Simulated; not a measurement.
Results of the Gaussian-basis code of the program.

A structure relaxed at PBE0-D4/def2-TZVP, charge 0, multiplicity 1:

```json
{"atom": "C1", "x (Å)": "-1.165", "y (Å)": "0.554", "z (Å)": "0.579"}
{"atom": "C2", "x (Å)": "-0.045", "y (Å)": "-0.093", "z (Å)": "-0.220"}
{"atom": "C3", "x (Å)": "1.294", "y (Å)": "0.565", "z (Å)": "0.073"}
{"atom": "C4", "x (Å)": "-0.351", "y (Å)": "-0.042", "z (Å)": "-1.707"}
{"atom": "O5", "x (Å)": "0.029", "y (Å)": "-1.488", "z (Å)": "0.109"}
{"atom": "Ge6", "x (Å)": "0.312", "y (Å)": "-2.562", "z (Å)": "1.467"}
{"atom": "Cl7", "x (Å)": "0.662", "y (Å)": "-1.201", "z (Å)": "3.197"}
{"atom": "H8", "x (Å)": "-2.111", "y (Å)": "0.042", "z (Å)": "0.384"}
{"atom": "H9", "x (Å)": "-1.278", "y (Å)": "1.601", "z (Å)": "0.289"}
{"atom": "H10", "x (Å)": "-0.956", "y (Å)": "0.514", "z (Å)": "1.648"}
{"atom": "H11", "x (Å)": "1.275", "y (Å)": "1.612", "z (Å)": "-0.237"}
{"atom": "H12", "x (Å)": "2.091", "y (Å)": "0.060", "z (Å)": "-0.478"}
{"atom": "H13", "x (Å)": "1.524", "y (Å)": "0.527", "z (Å)": "1.139"}
{"atom": "H14", "x (Å)": "-1.295", "y (Å)": "-0.546", "z (Å)": "-1.918"}
{"atom": "H15", "x (Å)": "0.439", "y (Å)": "-0.538", "z (Å)": "-2.275"}
{"atom": "H16", "x (Å)": "-0.426", "y (Å)": "0.994", "z (Å)": "-2.048"}
```

Problem. Give its formula and SMILES.

Solution. C4H9ClGeO, `CC(C)(C)[O][Ge][Cl]`.

Problem. Point group (tolerance 0.08 Å, 0.16 Å for H)?

Solution. Cs.

Problem. Summarise the bond lengths by kind.

Solution. 3 × C–C 1.520 to 1.521 Å; 9 × C–H 1.091 to 1.092 Å; 1 × C–O 1.435 Å; 1 × Ge–O 1.754 Å; 1 × Cl–Ge 2.229 Å.

Wall-clock times of runs on this molecule (16 atoms): PBE0-D4/def2-TZVP relaxation, 13 s; PBE0-D4/def2-TZVP vibrational analysis, 2.3 min. They ran on one NVIDIA H100 GPU, with 4 threads of AMD EPYC 7R13. The hosts and some GPUs were shared, and the program was a development build.
